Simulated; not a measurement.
Results of a calculation; reference values are marked as such.
Isoelectronic series with 11 electrons, all held in the configuration [Ne] 3s1, which need not be the ground one along the series. Code: a radial shooting solver on a logarithmic mesh with Libxc functionals. Model: Dirac Kohn-Sham, PBE, spin-unpolarised, spherical densities, finite nucleus; Fermi nuclear charge, rms radius of each element as measured or else 0.836 A^(1/3) + 0.57 fm. Total energies (hartree) and orbital eigenvalues (eV) (* marks an orbital that is empty in some or all of the ions):

| ion | E (hartree) | 3p3/2* | 3p1/2* | 3s1/2 | 2p3/2 | 2p1/2 | 2s1/2 |
|---|---|---|---|---|---|---|---|
| K8+ | -580.13210 | -146.3296 | -146.8402 | -165.8329 | -444.2738 | -447.2498 | -517.2501 |
| Co16+ | -1267.36125 | -491.3469 | -494.6905 | -530.1381 | -1300.587 | -1315.917 | -1429.746 |
| Br24+ | -2230.60436 | -1032.334 | -1044.150 | -1096.520 | -2595.008 | -2644.339 | -2803.947 |
| Tc32+ | -3479.69987 | -1770.632 | -1801.633 | -1871.726 | -4329.813 | -4452.893 | -4660.955 |
| Sb40+ | -5028.17463 | -2708.630 | -2776.764 | -2865.696 | -6508.738 | -6770.822 | -7030.899 |
| Pr48+ | -6894.1138 | -3849.529 | -3982.750 | -4091.987 | -9136.742 | -9638.115 | -9954.831 |
| Ho56+ | -9101.4220 | -5197.312 | -5437.302 | -5568.685 | -12219.98 | -13108.73 | -13487.87 |
| Re64+ | -11681.9636 | -6756.772 | -7164.126 | -7319.931 | -15765.78 | -17255.71 | -17704.41 |
| Bi72+ | -14678.4844 | -8533.556 | -9195.299 | -9378.119 | -19782.73 | -22179.35 | -22705.71 |
| Pa80+ | -18149.4807 | -10534.21 | -11575.19 | -11787.43 | -24280.60 | -28020.98 | -28632.21 |
| Es88+ | -22177.5632 | -12766.24 | -14367.25 | -14609.70 | -29270.34 | -34987.35 | -35684.51 |
| Bh96+ | -26883.2359 | -15238.11 | -17666.55 | -17933.78 | -34764.00 | -43396.75 | -44157.68 |
| Mc104+ | -32448.5401 | -17959.31 | -21624.03 | -21890.26 | -40774.60 | -53772.94 | -54497.44 |

Time and hardware: 13 timed runs behind this needed 0.09 to 0.11 s of wall time each (median 0.1 s), on one thread (processor not recorded).
